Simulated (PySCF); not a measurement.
TiB3H8N3O4

TiB3H8N3O4 is a molecule, neutral, singlet. The structure, one conformer, was relaxed in the gas phase by PBE0-D3(BJ)/def2-SVP. No frequency run checks that it is a minimum.

SMILES: [OH][Ti]([OH])([OH])[O]B1NBNBN1

| atom | x (Å) | y (Å) | z (Å) |
| --- | --- | --- | --- |
| N1 | -0.082 | 1.504 | -1.466 |
| B2 | 1.103 | 2.183 | -1.861 |
| N3 | 2.338 | 1.747 | -1.289 |
| B4 | 2.413 | 0.669 | -0.353 |
| N5 | 1.200 | 0.023 | 0.007 |
| B6 | -0.071 | 0.417 | -0.531 |
| O7 | -1.239 | -0.212 | -0.165 |
| Ti8 | -1.783 | -1.403 | 1.068 |
| O9 | -2.870 | -2.608 | 0.340 |
| O10 | -0.288 | -2.189 | 1.675 |
| O11 | -2.605 | -0.576 | 2.407 |
| H12 | -0.974 | 1.787 | -1.850 |
| H13 | 1.069 | 3.099 | -2.652 |
| H14 | 3.190 | 2.220 | -1.556 |
| H15 | 3.475 | 0.322 | 0.116 |
| H16 | 1.208 | -0.750 | 0.665 |
| H17 | -3.762 | -2.874 | 0.580 |
| H18 | -0.012 | -3.110 | 1.624 |
| H19 | -2.330 | -0.251 | 3.269 |

Shieldings: GIAO PBE0/pcSseg-1. Shifts are against computed references at the same level: H TMS (σ 31.27 ppm). Core levels by delta-SCF with SCAN, pcX-2 on the ionised atom and pcseg-1 elsewhere, spin-free X2C; from the vacuum level, for chosen atoms.

Give the NMR and core-level values of the distinct atoms.


```json
{"atoms": "N1", "bonded to": "2 B + 1 H", "σ (ppm)": "142.7", "δ (ppm)": "-", "core level (eV)": "1s 404.13"}
{"atoms": "B2", "bonded to": "2 N + 1 H", "σ (ppm)": "72.1", "δ (ppm)": "-", "core level (eV)": "1s 195.38"}
{"atoms": "N3", "bonded to": "2 B + 1 H", "σ (ppm)": "125.6", "δ (ppm)": "-", "core level (eV)": "-"}
{"atoms": "B4", "bonded to": "2 N + 1 H", "σ (ppm)": "72.3", "δ (ppm)": "-", "core level (eV)": "-"}
{"atoms": "N5", "bonded to": "2 B + 1 H", "σ (ppm)": "139.4", "δ (ppm)": "-", "core level (eV)": "1s 404.04"}
{"atoms": "B6", "bonded to": "2 N + 1 O", "σ (ppm)": "79.3", "δ (ppm)": "-", "core level (eV)": "1s 196.29"}
{"atoms": "O7", "bonded to": "1 B + 1 Ti", "σ (ppm)": "-46.7", "δ (ppm)": "-", "core level (eV)": "1s 536.92"}
{"atoms": "Ti8", "bonded to": "4 O", "σ (ppm)": "-156.9", "δ (ppm)": "-", "core level (eV)": "-"}
{"atoms": "O9", "bonded to": "1 Ti + 1 H", "σ (ppm)": "-5.0", "δ (ppm)": "-", "core level (eV)": "-"}
{"atoms": "O10", "bonded to": "1 Ti + 1 H", "σ (ppm)": "24.9", "δ (ppm)": "-", "core level (eV)": "-"}
{"atoms": "O11", "bonded to": "1 Ti + 1 H", "σ (ppm)": "17.5", "δ (ppm)": "-", "core level (eV)": "-"}
{"atoms": "H12", "bonded to": "1 N", "σ (ppm)": "26.89", "δ (ppm)": "4.38", "core level (eV)": "-"}
{"atoms": "H13", "bonded to": "1 B", "σ (ppm)": "26.56", "δ (ppm)": "4.70", "core level (eV)": "-"}
{"atoms": "H14", "bonded to": "1 N", "σ (ppm)": "26.07", "δ (ppm)": "5.20", "core level (eV)": "-"}
{"atoms": "H15", "bonded to": "1 B", "σ (ppm)": "26.56", "δ (ppm)": "4.71", "core level (eV)": "-"}
{"atoms": "H16", "bonded to": "1 N", "σ (ppm)": "25.12", "δ (ppm)": "6.15", "core level (eV)": "-"}
{"atoms": "H17", "bonded to": "1 O", "σ (ppm)": "23.87", "δ (ppm)": "7.40", "core level (eV)": "-"}
{"atoms": "H18", "bonded to": "1 O", "σ (ppm)": "24.43", "δ (ppm)": "6.84", "core level (eV)": "-"}
{"atoms": "H19", "bonded to": "1 O", "σ (ppm)": "24.88", "δ (ppm)": "6.39", "core level (eV)": "-"}
```

Values are those of this one static structure; atoms that internal rotation interchanges would show their mean in an NMR spectrum.

The core-hole state of B2 is spin-contaminated (⟨S²⟩ 0.81 against 0.75 for a pure doublet), so that value and differences from it are less sure.

By CAM-B3LYP/def2-SVPD (TDDFT singlets, Tamm-Dancoff triplets, ionisation by delta-SCF), where does absorption start, and what does vertical ionisation take?

The lowest singlet lies at 5.64 eV (f 0.001), the strongest of the first 6 at 6.00 eV (f 0.067), the lowest triplet at 5.51 eV; vertical ionisation takes 9.54 eV.
